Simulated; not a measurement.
Reaction (hydrogenolysis of the Si–F bond): `C=CC[SiH2]F` + H₂ → `C=CC[SiH3]` + H–F

Calculated with an electronic-structure code (gas phase, PBE0-D4/def2-TZVP geometries, no zero-point term in ΔE). CCSD(T)/CBS adds triple-zeta CCSD(T) − MP2 to the extrapolated MP2 energy (def2 sets, frozen cores). This one scheme is used for every species. DFT in def2-TZVPP. HSE06 is defined as in plane-wave codes. Each species was taken in one conformer, which may not be the lowest.

CCSD(T)/CBS gives +1.20 eV.

Task: Another level gave +1.17 eV. Which?
A. HF/def2-TZVPP
B. LC-ωPBE/def2-TZVPP
C. B97M-V/def2-TZVPP
D. HSE06-D4/def2-TZVPP

Result: B. LC-ωPBE 1.17, HSE06-D4 1.12, B97M-V 1.26, HF/def2-TZVPP 1.22 eV.

Task: What do rigid-rotor, harmonic-oscillator terms from PBE0-D4/def2-TZVP frequencies (298.15 K, 1 bar) make of the CCSD(T)/CBS value? (Best estimate.)

Result: Computed: ΔZPE = +0.11 eV, ΔH = +1.29 eV, ΔS = 21 J/(mol·K), ΔG = +1.23 eV.

Largest T1 diagnostic among the species: 0.011.

Leaving LDA and LC-ωPBE aside and taking each functional with its dispersion term where it has one, the values, not all of them listed here, spread over 0.15 eV, from HSE06-D4 to r2SCAN-D4. From r2SCAN to r2SCAN0 (25 % exact exchange), in def2-TZVPP and without D4, ΔE moves by −0.04 eV. At CCSD(T), def2-SVP lies −0.15 eV from the extrapolated value and def2-TZVPP −0.02 eV.

CCSD(T)/CBS has its own doubt, a few kJ/mol and more with outer-core shells, so smaller differences from it don't rank the levels.

Wall-clock times of runs on species here (2 to 12 atoms): CCSD(T)/def2-TZVPP single point (4 runs), 0.1 s to 2.2 min each on 2 to 4 threads, plus one NVIDIA H100 GPU for one of the runs; PBE0-D4/def2-TZVP vibrational analysis (4 runs), 0.15 s to 3.1 min each on 2 to 4 threads, plus one NVIDIA H100 GPU for one of the runs. They ran on AMD EPYC 7R13 or Arm Neoverse N1 (where recorded). Some hosts and some GPUs were shared, so the times are rough. The program was a development build.
